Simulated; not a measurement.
Cf2.5+, 95.5 electrons, occupied as [Rn] 5f8.5 7s1 (fractional occupations, a model configuration). All-electron calculation, scalar-relativistic Kohn-Sham, BLYP, spin-unpolarised, spherical densities, finite nucleus; Fermi nuclear charge, rms radius 5.84 fm (estimated from 0.836 A^(1/3) + 0.57 fm). Program: a radial shooting solver on a logarithmic mesh with Libxc functionals.

Unscreened Slater integrals over Kohn-Sham orbitals (cm^-1).

integral,value
"F0(7s,7s)",64875
"F0(7s,5f)",81398
"G3(7s,5f)",5061.7
"F0(7s,6p)",78001
"G1(7s,6p)",8953.3
"F0(7s,6s)",80185
"G0(7s,6s)",3699.8
"F0(5f,5f)",180280
"F2(5f,5f)",89595
"F4(5f,5f)",58521
"F6(5f,5f)",42976
"F0(5f,6p)",141300
"F2(5f,6p)",61899
"G2(5f,6p)",39526
"G4(5f,6p)",29391
"F0(5f,6s)",163440
"G3(5f,6s)",50501
"F0(6p,6p)",124440
"F2(6p,6p)",68162
"F0(6p,6s)",136210
"G1(6p,6s)",83836
"F0(6s,6s)",153980

Derived for the open shells (J is the average intra-shell exchange parameter used in DFT+U). 5f: F4/F2 = 0.653, F6/F2 = 0.480, J = (286 F2 + 195 F4 + 250 F6)/6435 = 7425 cm^-1.

Timing: the run behind this took 0.19 s on one thread (processor not recorded).
